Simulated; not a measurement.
`CCO[SiH3]` + `[CH3][GeH]` → `C[CH2][GeH]` + `CO[SiH3]`  (formal exchange of groups at a C–C bond)

Calculated with an electronic-structure code (gas phase, PBE0-D4/def2-TZVP geometries, no zero-point term in ΔE). CCSD(T)/CBS adds triple-zeta CCSD(T) − MP2 to the extrapolated MP2 energy (def2 sets, frozen cores). Functionals use def2-TZVPP. B3LYP here is the variant with VWN-RPA as its local correlation; programs differ in this. HSE06 is defined as in plane-wave codes. For Ge outer-core shells are correlated without core-valence functions, which leaves a few kJ/mol of doubt a bond. Scalar relativity is left out up to krypton. Each species was taken in one conformer, which may not be the lowest.

`CCO[SiH3]`:

Z-matrix (Å, degrees):
```
C
C 1 1.508
H 1 1.092 2 110.5
H 1 1.093 2 110.4 3 120.1
H 1 1.092 2 110.5 3 -119.9
O 2 1.416 1 109.3 3 59.9
H 2 1.098 1 110.3 3 -60.9
H 2 1.099 1 110.3 3 -179.2
Si 6 1.642 2 122.3 1 -180.0
H 9 1.491 6 111.0 2 59.9
H 9 1.481 6 106.6 2 -180.0
H 9 1.491 6 111.0 2 -59.9
```

`[CH3][GeH]`:

Z-matrix (Å, degrees):
```
C
Ge 1 1.989
H 1 1.095 2 109.6
H 1 1.096 2 109.2 3 -116.0
H 1 1.090 2 112.8 3 122.2
H 2 1.601 1 93.1 3 57.3
```

`C[CH2][GeH]`:

Cartesian coordinates in Å:
```
C 0.719 0.197 -0.607
C -0.719 0.074 -0.124
Ge -1.100 -1.074 1.460
H 0.812 0.901 -1.439
H 1.107 -0.764 -0.956
H 1.375 0.537 0.198
H -1.395 -0.208 -0.937
H -1.086 1.053 0.229
H 0.288 -0.717 2.176
```

`CO[SiH3]`:

Cartesian coordinates in Å:
```
C -0.153 0.733 -1.137
O -0.673 -0.287 -0.318
Si 0.061 -0.758 1.074
H -0.091 1.688 -0.600
H -0.819 0.860 -1.991
H 0.846 0.479 -1.511
H -0.778 -1.835 1.648
H 0.168 0.381 2.029
H 1.438 -1.261 0.806
```

```csv
level,ΔE (kJ/mol),difference from CCSD(T)/CBS
BLYP-D4,23.5,0.0
B3LYP-D4,24.4,0.9
r2SCAN,26.8,3.3
r2SCANh,26.7,3.2
HSE06,25.1,1.6
BHLYP,26.9,3.4
HF/def2-TZVPP,27.9,4.4
MP2/def2-TZVPP,23.9,0.4
CCSD/def2-TZVPP,25.2,1.7
CCSD(T)/def2-TZVPP,24.8,1.3
CCSD(T)/CBS,23.5,0
```

Question: What do rigid-rotor, harmonic-oscillator terms from PBE0-D4/def2-TZVP frequencies (298.15 K, 1 bar) make of the CCSD(T)/CBS value? (An estimate is asked.)

Answer: the program gave: ΔZPE = +1.5 kJ/mol, ΔH = +25.0 kJ/mol, ΔS = 1 J/(mol·K), ΔG = +24.7 kJ/mol. Modes under 50 cm⁻¹ make the entropy rough.

Largest T1 diagnostic among the species: 0.011.

In def2-TZVPP, CCSD(T) changes the Hartree–Fock value by −3.1 kJ/mol (the triples alone add −0.4 kJ/mol) and MP2 changes it by −3.9 kJ/mol. Leaving LDA and LC-ωPBE aside and taking each functional with its dispersion term where it has one, the values, not all of them listed here, spread over 5.3 kJ/mol, from revPBE-D4 to B97M-V.

CCSD(T)/CBS has its own doubt, a few kJ/mol and more with outer-core shells, so smaller differences from it don't rank the levels.

Wall times of runs on species here (6 to 12 atoms): revPBE-D4/def2-TZVPP single point (4 runs), 0.55 to 2.8 s each; LC-wPBE/def2-TZVPP single point (3 runs), 0.8 to 2.9 s each; PBE-D4/def2-TZVPP single point (4 runs), 0.7 to 3.6 s each; B3LYP-D4/def2-TZVPP single point (4 runs), 1.1 to 3.8 s each; PBE0-D4/def2-TZVP relaxation (4 runs), 7 to 17 s each; PBE0-D4/def2-TZVP vibrational analysis (4 runs), 28 s to 2 min each. They ran on 2 to 4 threads of various AMD EPYC and Arm Neoverse processors (where recorded). Some hosts were shared, and the program was a development build.
